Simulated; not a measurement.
Question: Species: U36+. Configuration: [Kr] 4d10 4f10. Method: Dirac Kohn-Sham, LB94 model potential, spin-unpolarised, spherical densities, finite nucleus; open shells fill j = l - 1/2 first; Fermi nuclear charge, rms radius 5.8571 fm; computed with a radial shooting solver on a logarithmic mesh with Libxc functionals. Some entries of the table are withheld. Estimate them.

| orbital | occ. | eigenvalue (eV) | r(max) (bohr) | <1/r> (bohr^-1) |
|---|---|---|---|---|
| 1s1/2 | 2 | (1) | 0.008124 | 122.6 |
| 2s1/2 | 2 | -22967.25 | 0.04851 | 31.02 |
| 2p1/2 | 2 | -22235.13 | 0.03455 | 31.05 |
| 2p3/2 | 4 | -18377.33 | 0.04352 | 22.84 |
| 3s1/2 | 2 | -6736.629 | 0.1368 | (2) |
| 3p1/2 | 2 | -6395.873 | 0.1265 | (3) |
| 3p3/2 | 4 | -5502.716 | 0.1442 | (4) |
| 3d3/2 | 4 | -4951.358 | 0.1108 | 8.982 |
| 3d5/2 | 6 | -4769.400 | 0.1155 | 8.545 |
| 4s1/2 | 2 | -2578.771 | 0.3014 | 4.959 |
| 4p1/2 | 2 | -2423.962 | (5) | 4.872 |
| 4p3/2 | 4 | -2177.442 | (6) | 4.126 |
| 4d3/2 | 4 | -1927.330 | 0.3153 | 3.981 |
| 4d5/2 | 6 | -1880.083 | 0.3245 | 3.830 |
| 4f5/2 | 6 | -1558.135 | 0.2692 | (7) |
| 4f7/2 | 4 | -1544.768 | 0.2731 | (8) |

Answer: 
(1) 1s1/2 eigenvalue (eV): -117293.4
(2) 3s1/2 <1/r> (bohr^-1): 11.31
(3) 3p1/2 <1/r> (bohr^-1): 11.24
(4) 3p3/2 <1/r> (bohr^-1): 9.078
(5) 4p1/2 r(max) (bohr): 0.2965
(6) 4p3/2 r(max) (bohr): 0.3294
(7) 4f5/2 <1/r> (bohr^-1): 3.626
(8) 4f7/2 <1/r> (bohr^-1): 3.571

Time and hardware: the run behind this took 0.25 s (wall time) on one thread (processor not recorded).
